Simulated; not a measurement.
Nudged elastic band run: C3H10ClGa

input.yaml

```yaml
crystal:
  periodic: [false, false, false]
  atoms:
    - { symbol: Ga, position_ang: [0.071467, -0.273796, -0.033121] }
    - { symbol: H, position_ang: [0.014963, -0.582203, 1.526906] }
    - { symbol: C, position_ang: [1.85343, -0.171505, -0.921213] }
    - { symbol: H, position_ang: [2.249383, -1.181458, -1.072139] }
    - { symbol: H, position_ang: [1.80692, 0.312724, -1.898992] }
    - { symbol: H, position_ang: [2.575718, 0.36736, -0.303649] }
    - { symbol: C, position_ang: [-1.660764, -0.209324, -1.032644] }
    - { symbol: H, position_ang: [-2.132931, -1.192791, -0.913409] }
    - { symbol: H, position_ang: [-2.324172, 0.484519, -0.503974] }
    - { symbol: C, position_ang: [-1.590865, 0.157892, -2.518567] }
    - { symbol: H, position_ang: [-2.579293, 0.157354, -2.986669] }
    - { symbol: H, position_ang: [-1.164202, 1.153384, -2.669232] }
    - { symbol: H, position_ang: [-0.967586, -0.543549, -3.07984] }
    - { symbol: Cl, position_ang: [0.027818, 2.815303, 0.95823] }
    - { symbol: H, position_ang: [-0.058385, 2.377091, 2.15181] }
basis:
  gaussian: { orbitals: def2-SVP }
hamiltonian:
  xc: hf
neb:
  order_check: false
  images: 2
  f_tol: 0.05
  max_iterations: 60
  climbing: false
  final_atoms:
    - { symbol: Ga, position_ang: [0.15782631, 1.05992807, -0.65265524] }
    - { symbol: H, position_ang: [-0.0949556, -0.78247715, 2.63389528] }
    - { symbol: C, position_ang: [1.93495253, 0.30366518, -1.06996983] }
    - { symbol: H, position_ang: [1.86653836, -0.65508799, -1.58797596] }
    - { symbol: H, position_ang: [2.48801114, 0.99689678, -1.71062947] }
    - { symbol: H, position_ang: [2.5170115, 0.17009618, -0.15555643] }
    - { symbol: C, position_ang: [-1.64886227, 0.58906032, -1.32204652] }
    - { symbol: H, position_ang: [-2.20828272, 0.20124284, -0.46321392] }
    - { symbol: H, position_ang: [-2.15133107, 1.52424208, -1.58842164] }
    - { symbol: C, position_ang: [-1.70544191, -0.40501206, -2.48689658] }
    - { symbol: H, position_ang: [-2.73580155, -0.6212468, -2.77938046] }
    - { symbol: H, position_ang: [-1.19403433, -0.02119657, -3.37333751] }
    - { symbol: H, position_ang: [-1.23609755, -1.3587021, -2.23265523] }
    - { symbol: Cl, position_ang: [0.18970847, 2.70834952, 0.79730144] }
    - { symbol: H, position_ang: [-0.05774031, -0.0387573, 2.69503907] }
  initial_path:
    images:
      - { positions_ang: [[0.071467, -0.273796, -0.033121], [0.014963, -0.582203, 1.526906], [1.85343, -0.171505, -0.921213], [2.249383, -1.181458, -1.072139], [1.80692, 0.312724, -1.898992], [2.575718, 0.36736, -0.303649], [-1.660764, -0.209324, -1.032644], [-2.132931, -1.192791, -0.913409], [-2.324172, 0.484519, -0.503974], [-1.590865, 0.157892, -2.518567], [-2.579293, 0.157354, -2.986669], [-1.164202, 1.153384, -2.669232], [-0.967586, -0.543549, -3.07984], [0.027818, 2.815303, 0.95823], [-0.058385, 2.377091, 2.15181]] }
      - { positions_ang: [[0.0236154, -0.08530436, -0.00936682], [0.00612609, -0.17332933, 1.79055617], [1.76002743, -0.06462631, -0.96648775], [2.10809272, -1.10111323, -1.12241782], [1.65455458, 0.42836216, -1.94779157], [2.51601362, 0.47565241, -0.3707788], [-1.69760669, -0.06563389, -1.0013622], [-2.23136987, -1.01008184, -0.80129201], [-2.31828829, 0.75646083, -0.6279265], [-1.49098752, 0.0907419, -2.49272166], [-2.4329914, -0.09709704, -3.01917025], [-1.14594133, 1.10819898, -2.73355141], [-0.73945399, -0.61626165, -2.84719922], [0.09361685, 2.55518028, 0.83636639], [0.01609338, 1.46985208, 2.01664046]] }
      - { positions_ang: [[0.05240184, 0.35927033, -0.21587824], [-0.03051344, -0.24008738, 2.15955259], [1.78720161, 0.09376375, -1.01607336], [1.98047784, -0.92565656, -1.29436347], [1.88158496, 0.65641975, -1.88500406], [2.49644479, 0.40989781, -0.32141461], [-1.69363945, 0.20049422, -1.09782971], [-2.25648711, -0.54540389, -0.65122698], [-2.26067464, 1.10303519, -0.98940905], [-1.52917983, -0.09689279, -2.48216485], [-2.48516092, -0.35663064, -2.95007407], [-1.15588543, 0.71667212, -2.96825325], [-0.82895784, -0.88797934, -2.5648043], [0.14758034, 2.51952912, 0.78272354], [0.01630827, 0.66456932, 2.19771682]] }
      - { positions_ang: [[0.15782631, 1.05992807, -0.65265524], [-0.0949556, -0.78247715, 2.63389528], [1.93495253, 0.30366518, -1.06996983], [1.86653836, -0.65508799, -1.58797596], [2.48801114, 0.99689678, -1.71062947], [2.5170115, 0.17009618, -0.15555643], [-1.64886227, 0.58906032, -1.32204652], [-2.20828272, 0.20124284, -0.46321392], [-2.15133107, 1.52424208, -1.58842164], [-1.70544191, -0.40501206, -2.48689658], [-2.73580155, -0.6212468, -2.77938046], [-1.19403433, -0.02119657, -3.37333751], [-1.23609755, -1.3587021, -2.23265523], [0.18970847, 2.70834952, 0.79730144], [-0.05774031, -0.0387573, 2.69503907]] }
```

Launched with:

```bash
$ dft run input.yaml --threads 4 --pin off --max-ram 5120MiB --backend cpu --events-out ev --progress --plain --runs-dir out
```

Output, in part (warnings, iteration lines, the closing report on the highest movable image, with atoms numbered from 0):

```
NEB end point (image 0): max|allowed force component| = 2.086e-2 eV/Å (the criterion of neb.relax_end_points is 1.000e-2)
NEB end point (image 3): max|allowed force component| = 1.762e-2 eV/Å (the criterion of neb.relax_end_points is 1.000e-2)
NEB iter   1: max|band force component| = 4.896e0 eV/Å  barrier→ = 1.4519 eV  barrier← = 2.5777 eV  Δτ_max = 0.2000 Å  (136 SCF iters)
NEB iter   2: max|band force component| = 2.588e0 eV/Å  barrier→ = 0.6508 eV  barrier← = 1.7766 eV  Δτ_max = 0.2000 Å  (62 SCF iters)
NEB iter   3: max|band force component| = 4.077e0 eV/Å  barrier→ = 0.5561 eV  barrier← = 1.6820 eV  Δτ_max = 0.1002 Å  (62 SCF iters)
NEB iter   4: max|band force component| = 6.485e-1 eV/Å  barrier→ = 0.2422 eV  barrier← = 1.3680 eV  Δτ_max = 0.1975 Å  (64 SCF iters)
NEB iter   5: max|band force component| = 2.192e-1 eV/Å  barrier→ = 0.1137 eV  barrier← = 1.2396 eV  Δτ_max = 0.1976 Å  (63 SCF iters)
NEB iter   6: max|band force component| = 2.580e-1 eV/Å  barrier→ = 0.0571 eV  barrier← = 1.1829 eV  Δτ_max = 0.0998 Å  (62 SCF iters)
NEB iter   7: max|band force component| = 1.718e-1 eV/Å  barrier→ = 0.0364 eV  barrier← = 1.1623 eV  Δτ_max = 0.0996 Å  (64 SCF iters)
NEB iter   8: max|band force component| = 1.352e-1 eV/Å  barrier→ = 0.0255 eV  barrier← = 1.1514 eV  Δτ_max = 0.0998 Å  (65 SCF iters)
NEB iter   9: max|band force component| = 8.753e-2 eV/Å  barrier→ = 0.0218 eV  barrier← = 1.1476 eV  Δτ_max = 0.0994 Å  (64 SCF iters)
NEB iter  10: max|band force component| = 1.020e-1 eV/Å  barrier→ = 0.0217 eV  barrier← = 1.1475 eV  Δτ_max = 0.0500 Å  (65 SCF iters)
NEB iter  11: max|band force component| = 4.410e-2 eV/Å  barrier→ = 0.0195 eV  barrier← = 1.1454 eV  Δτ_max = 0.0000 Å  (135 SCF iters)
Total energy: -68074.45507738 eV, -2501.6900815706 hartree
Atom 0 at     0.052657    -0.195013    -0.073520 Å, force     0.009095    -0.007757     0.022571 eV/Å
Atom 1 at     0.000920    -0.642985     1.451969 Å, force     0.007473    -0.005894    -0.012563 eV/Å
Atom 2 at     1.816897     0.083963    -0.961251 Å, force     0.008314    -0.013531    -0.018630 eV/Å
Atom 3 at     1.949224    -0.614684    -1.793392 Å, force    -0.009509     0.000234     0.010662 eV/Å
Atom 4 at     1.875744     1.092240    -1.381382 Å, force     0.004788    -0.002624    -0.001022 eV/Å
Atom 5 at     2.656296    -0.046665    -0.275796 Å, force    -0.008424     0.005339     0.002490 eV/Å
Atom 6 at    -1.671564    -0.042901    -1.079494 Å, force    -0.017841     0.042674     0.018773 eV/Å
Atom 7 at    -2.385671    -0.753261    -0.650317 Å, force     0.004188    -0.002633    -0.011271 eV/Å
Atom 8 at    -2.080883     0.947546    -0.843324 Å, force     0.001173    -0.019782     0.002741 eV/Å
Atom 9 at    -1.596783    -0.218821    -2.600301 Å, force     0.011419    -0.005419     0.030527 eV/Å
Atom 10 at    -2.569473    -0.067305    -3.076051 Å, force    -0.001398    -0.005088    -0.008724 eV/Å
Atom 11 at    -0.899197     0.488146    -3.055824 Å, force    -0.003791     0.003367    -0.006795 eV/Å
Atom 12 at    -1.258628    -1.222145    -2.872174 Å, force     0.002796     0.001619    -0.022435 eV/Å
Atom 13 at     0.061176     2.763819     1.416440 Å, force    -0.001091     0.005365     0.003692 eV/Å
Atom 14 at     0.170787     2.099067     2.497912 Å, force    -0.007193     0.004130    -0.010017 eV/Å
Dipole moment:     0.018305     0.047614     0.212866 e Å
```

The run converged. No image climbed, so the highest image needn't sit at the top of the path. A band with more images between the same ends climbed to 0.73 eV, so this one has probably stepped over the top. So few images can step over the top or miss a turn of the path. The orbitals stay closed-shell, which can raise the energy where a bond breaks towards radicals; this wasn't checked here.

Final band (atoms are numbered from 1 in the order of the input):

```csv
image,path coordinate (Å),energy (eV),Ga1–H2 (Å),Cl14–H15 (Å),Ga1–Cl14 (Å)
0,0.00,0.000,1.59,1.27,3.24
1,2.17,0.019,1.59,1.27,3.31
2,4.35,-0.847,2.63,2.57,2.24
3,6.52,-1.126,3.78,3.35,2.20
```

The run took 35 s on 4 threads of Arm Neoverse V2, with other jobs on the host, peak memory 0.43 GiB.
